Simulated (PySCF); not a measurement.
Method: PBE-D3(BJ)/def2-TZVPD // PBE0-D3(BJ)/def2-TZVPD (PySCF). All species are isolated molecules in the gas phase. 

Reference species (SMILES): `[BH2-]` (charge -1, multiplicity 3).

```json
{
 "highest_occupied_spin_orbital": "2.80 eV"
}
```

Changed species: `[BH-][N+]#[C-]` (X = isocyano, multiplicity 3; the reference has X = H, multiplicity 3).

### Question
Give the shifts of the highest occupied spin orbital.

### Answer
the highest occupied spin orbital falls by about 0.9 eV, to 1.88 eV. In both triplet anions this level lies above zero: PBE does not bind the outermost electron, which is held in place by the finite basis. The two levels and their shift therefore depend on the basis; they hold for def2-TZVPD and are not detachment energies.
